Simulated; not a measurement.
Consider the redistribution: `O=CBO[SiH3]` + `[F][Sc]([F])[F]` → `O=CBF` + `[F][Sc]([F])[O][SiH3]`.

Calculated with an electronic-structure code (gas phase, PBE0-D4/def2-TZVP geometries, no zero-point term in ΔE). CCSD(T)/CBS is the MP2 limit (def2-TZVPP, def2-QZVPP) plus CCSD(T) − MP2 in def2-TZVPP, frozen cores. Functionals use def2-TZVPP. B3LYP here is the variant with VWN-RPA as its local correlation; programs differ in this. HSE06 is defined as in plane-wave codes. For Sc outer-core shells are correlated without core-valence functions, which leaves a few kJ/mol of doubt a bond. Scalar relativity is left out up to krypton. Each species was taken in one conformer, which may not be the lowest.

**Question.** Is it downhill or uphill in electronic energy at CCSD(T)/CBS, and by how much? (Best estimate.)

**Answer.** The calculation gave: Uphill: ΔE = +6.6 kcal/mol.

**Question.** What do these levels give: revPBE-D4, B3LYP-D4, HSE06-D4, CAM-B3LYP-D4, r2SCANh, HSE06, BHLYP, CCSD/def2-TZVPP, CCSD(T)/def2-TZVPP, HF/def2-QZVPP, MP2/CBS(def2), CCSD/CBS(def2)? (Estimate.)

**Answer.** The calculation gave: revPBE-D4 11.1, B3LYP-D4 8.8, HSE06-D4 9.2, CAM-B3LYP-D4 8.8, r2SCANh 9.1, HSE06 8.6, BHLYP 6.8, CCSD/def2-TZVPP 6.5, CCSD(T)/def2-TZVPP 7.2, HF/def2-QZVPP 4.1, MP2/CBS(def2) 7.0, CCSD/CBS(def2) 6.0 kcal/mol.

Largest T1 diagnostic among the species: 0.017.

The D4 term adds +1.4 kcal/mol with B3LYP and +0.7 kcal/mol with PBE0; it sums over pairs of atoms, weighted by their polarisabilities, and B3LYP, whose exchange is more repulsive, gets the larger term. From BLYP to BHLYP (50 % exact exchange), in def2-TZVPP and without D4, ΔE moves by −1.1 kcal/mol. In def2-TZVPP, CCSD(T) changes the Hartree–Fock value by +3.2 kcal/mol (the triples alone add +0.6 kcal/mol) and MP2 changes it by +3.6 kcal/mol.

Wall times of runs on species here (4 to 10 atoms): revPBE-D4/def2-TZVPP single point (4 runs), 0.95 to 2 s each; PBE0-D4/def2-TZVPP single point (4 runs), 1 to 3.3 s each; CAM-B3LYP-D4/def2-TZVPP single point (4 runs), 1.2 to 3.8 s each; B3LYP-D4/def2-TZVPP single point (4 runs), 1.4 to 4.9 s each; PBE0-D4/def2-TZVP relaxation (4 runs), 11 to 74 s each; PBE0-D4/def2-TZVP vibrational analysis (4 runs), 32 s to 1.9 min each. They ran on 2 to 4 threads of Arm Neoverse V2 or Intel Xeon Platinum 8488C (where recorded). Some hosts were shared, so the times are rough. The program was a development build.
